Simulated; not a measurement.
Total energies of trans-Cu(OH)2(SMe2)2 (C4H14CuO2S2) from the program at PBE-D4/def2-TZVP, gas phase (1 Eh = 27.2114 eV = 2625.5 kJ/mol). The reference geometry is relaxed at PBE-D4/def2-SVP.

```tsv
state	geometry	energy (Eh)
charge 0 doublet	reference	-2747.44491
charge 1 singlet	reference	-2747.20195
charge -1 singlet	reference	-2747.47273
free Cu atom (doublet)	–	-1640.24447
free O atom (triplet)	–	-75.00967
free H atom (doublet)	–	-0.49962
free S atom (triplet)	–	-397.93833
free C atom (triplet)	–	-37.79597
```

Task: Work out the vertical ionisation energy to the singlet.

Result: E(charge 1 singlet) − E(charge 0 doublet) = -2747.20195 − (-2747.44491) = 0.24296 Eh = 6.61 eV. For comparison, −ε of the highest occupied level of the spin that leaves is 4.13 eV at this level, 2.48 eV less.

Task: Work out the vertical electron affinity, to the singlet.

Result: E(charge 0 doublet) − E(charge -1 singlet) = -2747.44491 − (-2747.47273) = 0.02782 Eh = 0.76 eV. The basis lacks diffuse functions, which makes affinities too small.

Task: Give the fundamental gap IE − EA, the Mulliken electronegativity (IE + EA)/2 and the hardness (IE − EA)/2.

Result: From the values in Eh: IE − EA = 0.24296 − 0.02782 = 0.21514 Eh = 5.85 eV; (IE + EA)/2 = 3.68 eV; (IE − EA)/2 = 2.93 eV.

Task: What is the binding energy per atom against free atoms?

Result: Atoms: 1 × (-1640.24447) + 2 × (-75.00967) + 14 × (-0.49962) + 2 × (-397.93833) + 4 × (-37.79597) = -2744.31903 Eh. Binding: -2744.31903 − (-2747.44491) = 3.12588 Eh = 85.06 eV, or 3.70 eV for each of 23 atoms (no zero-point energy, no counterpoise term).

At PBE-D4/def2-TZVP the highest occupied level of the charge -1 singlet lies above zero (up to 2.00 eV). By energy differences its removal costs 0.76 eV (vertical, to the charge 0 doublet, at PBE-D4/def2-TZVP), and other spins of that charge weren't run; self-interaction error and the lack of diffuse functions both raise the level.

Timing: 3 timed runs behind this (PBE-D4/def2-TZVP single point; inputs of 23 atoms) needed 6 to 8 s of wall time each, on one NVIDIA H100 GPU, with 2 threads of AMD EPYC 7R13. Launch command: `dft run in.yaml --threads 2 --pin off --events-out ev --progress --plain --max-ram 32768MiB --backend cuda --devices 0, --max-vram 18GiB`. The hosts and some GPUs were shared, so the times are rough. The program was a development build.
